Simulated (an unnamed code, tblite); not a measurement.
Forces on NiBr2(pzH)2 (C6H8Br2N4Ni) at its PBE-D4/def2-SVP geometry. Charge 0, multiplicity 3.

The xTB rows come from tblite. Single mean-field runs in def2-TZVP are fitted with def2-universal-jkfit. Another isomer (triplet) lies 0.23 eV lower at PBE-D4/def2-TZVP; other spin states weren't run for this one.

GFN1-xTB (tblite), largest force 1.22 eV/Å:

```xyz
21
positions Å, forces eV/Å
Br    0.249    3.292   -0.229   -0.115   -0.510    0.410
Br   -1.454    0.468    2.936    0.186    0.291   -0.569
C     1.715   -0.755    1.409    0.250    0.312   -0.268
C     3.044   -1.008    1.009   -0.223    0.482   -0.157
C     3.396    0.086    0.211   -0.372   -0.123    0.232
C    -1.601    0.398   -1.666   -0.265   -0.264    0.303
C    -2.548   -0.543   -2.125    0.049    0.061    0.549
C    -3.060   -1.135   -0.966    0.306    0.326   -0.088
N     1.293    0.410    0.883    0.934   -0.778    0.107
N     2.316    0.899    0.162    0.335   -0.059   -0.065
N    -1.542    0.369   -0.322   -0.541   -0.457   -0.996
N    -2.424   -0.561    0.082   -0.248   -0.203   -0.123
Ni   -0.433    1.352    0.973   -0.258    0.805    0.580
H     1.039   -1.328    2.054    0.464    0.244   -0.377
H     3.672   -1.866    1.271   -0.363    0.495   -0.157
H     4.325    0.338   -0.312   -0.526   -0.176    0.296
H     2.147    1.822   -0.286    0.075   -0.659    0.351
H    -0.967    1.104   -2.215   -0.395   -0.462    0.221
H    -2.831   -0.758   -3.160    0.167    0.119    0.599
H    -3.822   -1.908   -0.817    0.445    0.430   -0.114
H    -2.514   -0.676    1.111    0.095    0.127   -0.734
```

GFN2-xTB (tblite), largest force 1.51 eV/Å:

```
Br -0.234 -0.185 0.265
Br 0.202 0.285 -0.194
C -0.008 0.315 -0.175
C -0.111 0.359 -0.124
C -0.339 0.006 0.134
C -0.068 -0.078 0.345
C -0.010 0.017 0.397
C 0.255 0.255 0.053
N 1.152 -0.955 0.157
N 0.119 -0.078 0.044
N -0.675 -0.541 -1.233
N -0.083 -0.025 -0.118
Ni -0.168 0.525 0.378
H 0.583 0.277 -0.445
H -0.512 0.651 -0.187
H -0.696 -0.241 0.408
H 0.414 -0.635 0.171
H -0.492 -0.562 0.241
H 0.244 0.188 0.792
H 0.587 0.582 -0.163
H -0.159 -0.160 -0.745
```

PBE-D4/def2-TZVP (unnamed code), largest force 0.38 eV/Å:

```
Br -0.016 0.041 -0.015
Br 0.003 0.002 0.045
C 0.033 -0.087 0.031
C -0.016 0.095 -0.024
C 0.047 -0.081 0.014
C -0.003 -0.006 -0.098
C -0.016 0.006 0.099
C -0.014 -0.025 -0.091
N 0.042 -0.261 0.153
N 0.164 0.152 -0.150
N 0.021 0.057 -0.299
N -0.158 -0.161 0.144
Ni -0.015 0.046 0.033
H 0.239 0.189 -0.221
H -0.207 0.291 -0.086
H -0.313 -0.084 0.174
H 0.076 -0.286 0.139
H -0.220 -0.247 0.180
H 0.090 0.073 0.349
H 0.257 0.259 -0.049
H 0.007 0.026 -0.326
```

Wall time with 21 atoms in the input: PBE-D4/def2-TZVP single point in the unnamed code, 5.5 s on one NVIDIA H100 GPU, with 2 threads of AMD EPYC 7R13. The hosts and some GPUs were shared, and the unnamed code was a development build.
